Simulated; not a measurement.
Reactions of CH$_{3}$NO$_{2}$Si, SMILES `O=C=N[SiH2]O`.

Computed with an electronic-structure code on PBE0-D4/def2-TZVP structures; ΔE is electronic, products minus reactants. CBS: MP2 limit from def2 TZ/QZ plus the TZ coupled-cluster correction, frozen cores. This one scheme is used for every species. Functionals use def2-TZVPP. No spin–orbit coupling; open shells (•) take unrestricted orbitals. Elements past krypton have def2 core potentials. For Sn outer-core shells are correlated without core-valence functions, which leaves a few kJ/mol of doubt a bond. One conformer a species, not always the lowest.

```csv
reaction,ωB97X-V (kJ/mol),CCSD(T)/CBS(def2) (kJ/mol)
`O=C=N[SiH2]O` + HCl → `O=C=N[SiH2]Cl` + H₂O,4,1
`O=C=N[SiH2]O` + H₂ → `O=C=N[SiH3]` + H₂O,84,84
`O=C=N[SiH2]O` + `[SiH3]CBS` → `O[SiH2]CBS` + `O=C=N[SiH3]`,13,14
`O=C=N[SiH2]O` → `[N]=C=O`• + `O[SiH2]`•,523,533
`O=C=N[SiH2]O` → `[OH]`• + `O=C=N[SiH2]`•,551,562
`O=C=N[SiH2]O` → `N[SiH]1OC1=O`,156,159
`O=C=N[SiH2]O` + `[SiH3][SnH3]` → `O[SiH2][SiH2][SnH3]` + `N=C=O`,104,103
`O=C=N[SiH2]O` + `FBS` → `O[SiH2]SBF` + `N=C=O`,40,40
`O=C=N[SiH2]O` + `C=CCl` → `O[SiH2]/C=C/Cl` + `N=C=O`,94,95
`O=C=N[SiH2]O` → `N=C=O` + `O[SiH]`,296,290
```

Largest T1 diagnostic: 0.026, for `[N]=C=O`•, so its coupled-cluster energy is less sure.

Wall times of runs on species here (2 to 12 atoms): PBE0-D4/def2-TZVPP single point (21 runs), 0.05 to 5.5 s each; PBE0-D4/def2-TZVP vibrational analysis (18 runs), 0.15 s to 3.5 min each. They ran on 2 to 4 threads of various AMD EPYC, Arm Neoverse and Intel Xeon processors (where recorded). Some hosts were shared with other jobs. The program was a development build.
